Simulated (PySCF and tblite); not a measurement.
Values are calculated unless marked as measured or tabulated.
C₆H₁₁Br, numbered as in [Br:1][CH:2]1[CH2:3][CH2:4][CH2:5][CH2:6][CH2:7]1.

Geometries GFN2-xTB; weights from PBE0-D3(BJ)/pcSseg-1 (IEF-PCM, chloroform) energies and GFN2-xTB thermal corrections, with symmetry numbers and mirror pairs. Conformers within 3 kcal/mol (GFN2-xTB free energy) were kept, 8 at most. Of two unlike H on one atom, a is the less shielded (PBE0/pcSseg-1 (IEF-PCM, chloroform)). (PySCF 2.14, tblite 0.8.)

An NOE distance is ⟨r⁻⁶⟩^(−1/6) over all pairs of like atoms and, for the average, over conformers.

The 6-ring runs over atoms 2–3–4–5–6–7.

```csv
conformer,shape,weight %
1,6-ring chair (all substituents equatorial),58.3
2,6-ring chair (Br1 axial),41.7
```

(1) Which H–H contacts under 3.5 Å would NOEs report (pairs on one atom left out) at 298.15 K?

(2) In a model where alignment follows shape alone (order matrix 0.002 × (3G/tr G − 1)/2, G the second moments of the atom positions; splitting J + 2D), what are the one-bond C–H dipolar couplings D?

## Answers

(1) 
```tsv
pair	in 1 (Å)	in 2 (Å)	average (Å)
H2 ··· H3a/H7a	2.48	2.44	2.46
H4b/H6b ··· H5a	2.47	2.48	2.48
H4a/H6a ··· H5b	2.48	2.47	2.48
H4a/H6a ··· H5a	2.49	3.05	2.64
H4b/H6b ··· H5b	3.05	2.49	2.72
H2 ··· H3b/H7b	3.06	2.50	2.73
H3b/H7b ··· H4a/H6a	2.76	2.75	2.76
H3a/H7a ··· H4b/H6b	2.76	2.75	2.76
H3b/H7b ··· H5b	2.57	4.29	2.79
H2 ··· H4b/H6b	2.58	4.29	2.81
H3a/H7a ··· H4a/H6a	2.78	3.33	2.94
H3a/H7a ··· H5a	4.29	2.57	2.95
H3b/H7b ··· H4b/H6b	3.33	2.79	3.02
```

Longer pairs under the limit may be missing.

(2) H2 6.6 Hz (13.2 in conformer 1), H3b/H7b 6.1 Hz (13.1 in conformer 1), H3a/H7a 2.5 Hz (-3.2 in conformer 1), H4b/H6b 6.0 Hz (13.1 in conformer 1), H4a/H6a 2.6 Hz (-3.2 in conformer 1), H5b 6.4 Hz (13.2 in conformer 1), H5a 0.5 Hz (-6.8 in conformer 1).

The run behind this (18 atoms in its input) took 2.2 min (wall time) on one thread of Intel Xeon 6975P-C. The host was shared with other jobs, which can slow a run.
